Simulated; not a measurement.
Born–Oppenheimer molecular dynamics of H$_{6}$O$_{3}$Sn (10 atoms, charge 0, multiplicity 1). It starts at the highest image of a converged band. Of that band: The profile has 2 maxima (images 3, 6) with wells between them (image 5): this band takes more than one step, which may be the mechanism or a detour left from its start path. A structure lower than the last end lies on the path between it and the top, so the climb from that side starts below the end, which may itself be a saddle point or a shallow side well. A vibrational analysis at the climbing image gives one clearly imaginary mode, 400i cm⁻¹: a first-order saddle point.

Computed with an electronic-structure code, RKS PBE-D4/def2-SVP.

```yaml
ensemble: NVE (velocity Verlet)
time_step: 0.5 fs
steps_asked: 200
starting_velocities_drawn_for: 100 K
seed: 3761
```

First frame:

```xyz
10
Properties=species:S:1:pos:R:3
Sn -0.724 -0.724 -0.579
O 1.519 -0.515 -0.358
H -0.413 -1.763 -1.950
H -1.404 -1.715 0.672
H -1.619 0.646 -1.144
H 1.150 0.179 0.481
O 0.101 0.696 1.059
O 0.021 2.070 0.590
H 1.986 -1.301 -0.014
H -0.616 2.427 1.242
```

What does the run give?

All steps were run.

```yaml
steps_done: 200
time_covered: 100 fs
mean_temperature_over_the_second_half: 256 K
spread_of_the_potential_energy_over_the_second_half: 2.5 meV per atom
mean_potential_energy_of_the_second_half_above_the_start: -16.1 meV per atom
```

The conserved energy stayed within 0.059 meV per atom of its start (net change 0.013 meV per atom), so the integration is sound. The system heated up, since it started high on the potential surface and ran downhill. A run of 0.1 ps of so small a system gives no equilibrium averages. The orbitals stay closed-shell, which can raise the energy where a bond breaks towards radicals; this wasn't checked here.

What happens to the structure?

The step under study would form Sn1–O7, O2–H6 and break Sn1–O2, H6–O7. These pairs go: Sn1–O7 2.32 → 3.24 Å, O2–H6 1.15 → 2.06 Å, Sn1–O2 2.26 → 2.07 Å, H6–O7 1.30 → 1.00 Å. In the last frame they stand as before the step (other bonds may differ from the relaxed reactants and products). It ends as H2O2 + H4OSn. Pairs count as bonded within 1.25 times the sum of covalent radii (0.12 Å more for H–H). The details hang on the random start.

How do temperature and energy run in time?


| time (fs) | T (K) | potential energy less start (eV) | conserved less start (meV/atom) |
| --- | --- | --- | --- |
| 0.0 | 100 | 0.000 | 0.00 |
| 3.0 | 65 | 0.036 | 0.05 |
| 6.0 | 45 | 0.058 | 0.04 |
| 9.0 | 58 | 0.043 | 0.01 |
| 12.0 | 47 | 0.056 | 0.05 |
| 15.0 | 54 | 0.048 | 0.03 |
| 18.0 | 71 | 0.030 | 0.01 |
| 21.0 | 76 | 0.026 | 0.05 |
| 24.0 | 118 | -0.018 | 0.03 |
| 27.0 | 154 | -0.055 | 0.01 |
| 30.0 | 149 | -0.050 | 0.05 |
| 33.0 | 181 | -0.084 | 0.03 |
| 36.0 | 235 | -0.139 | 0.01 |
| 39.0 | 256 | -0.161 | 0.04 |
| 42.0 | 281 | -0.187 | 0.02 |
| 45.0 | 311 | -0.218 | 0.01 |
| 48.0 | 304 | -0.210 | 0.04 |
| 51.0 | 299 | -0.206 | 0.02 |
| 54.0 | 281 | -0.187 | 0.02 |
| 57.0 | 252 | -0.157 | 0.05 |
| 60.0 | 261 | -0.166 | 0.02 |
| 63.0 | 282 | -0.188 | 0.02 |
| 66.0 | 286 | -0.192 | 0.04 |
| 69.0 | 289 | -0.196 | 0.02 |
| 72.0 | 275 | -0.181 | 0.02 |
| 75.0 | 247 | -0.152 | 0.05 |
| 78.0 | 243 | -0.147 | 0.02 |
| 81.0 | 232 | -0.136 | 0.02 |
| 84.0 | 213 | -0.116 | 0.05 |
| 87.0 | 224 | -0.128 | 0.02 |
| 90.0 | 240 | -0.144 | 0.02 |
| 93.0 | 240 | -0.144 | 0.04 |
| 96.0 | 249 | -0.154 | 0.01 |
| 99.0 | 251 | -0.156 | 0.03 |

Run time: 5.5 min on 2 threads of Arm Neoverse V1, on a shared host, peak memory 0.13 GiB.
